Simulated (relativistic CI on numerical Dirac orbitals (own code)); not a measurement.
**Ts8+: q coefficients and field-shift factors**

These numbers are calculated, not measured: Dirac-Coulomb-Breit CI, KLI orbitals optimised for each configuration, derivatives by finite differences, unscaled Slater integrals, QED left out (own radial code, finite nucleus).

Configurations in the expansion (outside the closed core [Rn] 5f14): 6d7 7s2, 6d9, 6d8 7s, 6d7 7s 7p, 6d7 7p2, 6d8 7p, 6d6 7s2 7p, 6d8 7d. Levels of other configurations are missing.

With x = (α/α₀)² − 1 an excitation energy changes as ω = ω₀ + qx; K = 2q/ω₀ is the relative enhancement. Terms are leading LS components, so labels can repeat. The field-shift factor is F = δν/δ⟨r²⟩ for the transition from the lowest level.

Lowest level 6d9 2D_5/2.

```
        Level  ω₀ (cm⁻¹)  q (cm⁻¹)  F (GHz/fm²)
   6d9 2D_3/2    50882.9     25890          225
6d8 7s 4F_9/2    81453.3   -412900         3740
6d8 7s 2F_7/2    96087.0   -397800         3620
6d8 7s 4P_5/2    96567.8   -406000         3660
6d8 7s 2D_3/2   102459.6   -393600         3580
6d8 7s 4P_1/2   119792.0   -405200         3710
6d8 7s 4F_5/2   136401.0   -369900         3830
6d8 7s 4F_7/2   137603.9   -366700         3750
6d8 7s 4P_3/2   145319.4   -371700         3840
6d8 7s 2F_5/2   150380.6   -367800         3780
6d8 7s 2P_3/2   153631.9   -402000         4080
6d8 7s 2G_9/2   154765.6   -386300         3920
6d8 7s 2G_7/2   158900.5   -367700         3790
```

At this charge configurations can still be misplaced by up to about 7 % of their energy. Levels and lines within the n = 5 or 6 shells can be off by up to 10 % or somewhat more, and those that change n by about 2 %, since core polarisation is missing.

Q: Which transition from the lowest level has the largest |K|?

A: 6d8 7s 4F_9/2 at 81453.3 cm⁻¹, K = -10.1.
